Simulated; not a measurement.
Bh III, configuration [Rn] 5f14 6d4 7s1. Calculated with a radial shooting solver on a logarithmic mesh with Libxc functionals: scalar-relativistic Kohn-Sham, Wu-Cohen GGA, spin-polarised, spherical densities, finite nucleus; open shells are filled with parallel spins first (spin-orbit coupling, left out, can overturn this in heavy ions); Fermi nuclear charge, rms radius 5.97 fm (estimated from 0.836 A^(1/3) + 0.57 fm).

Unscreened Slater integrals over Kohn-Sham orbitals (hartree). They are taken over the spin-up orbitals.

integral,value
"F0(6d,6d)",0.46068
"F2(6d,6d)",0.24602
"F4(6d,6d)",0.16428
"F0(6d,7s)",0.39189
"G2(6d,7s)",0.14774
"F0(6d,5f)",0.57614
"F2(6d,5f)",0.16871
"F4(6d,5f)",0.083847
"G1(6d,5f)",0.066098
"G3(6d,5f)",0.055811
"G5(6d,5f)",0.043940
"F0(6d,6p)",0.53394
"F2(6d,6p)",0.25692
"G1(6d,6p)",0.28334
"G3(6d,6p)",0.17796
"F0(7s,7s)",0.35487
"F0(7s,5f)",0.44922
"G3(7s,5f)",0.022335
"F0(7s,6p)",0.42657
"G1(7s,6p)",0.052254
"F0(5f,5f)",1.0877
"F2(5f,5f)",0.54877
"F4(5f,5f)",0.36301
"F6(5f,5f)",0.26855
"F0(5f,6p)",0.78928
"F2(5f,6p)",0.32421
"G2(5f,6p)",0.17374
"G4(5f,6p)",0.13435
"F0(6p,6p)",0.67657
"F2(6p,6p)",0.37076

Derived for the open shells (J is the average intra-shell exchange parameter used in DFT+U). 6d: Racah B = F2/49 - 5 F4/441 = 0.003158 hartree, C = 35 F4/441 = 0.01304 hartree, C/B = 4.13, F4/F2 = 0.668, J = (F2 + F4)/14 = 0.02931 hartree.

Cost: the run behind this took 0.4 s (wall time) on one thread (processor not recorded).
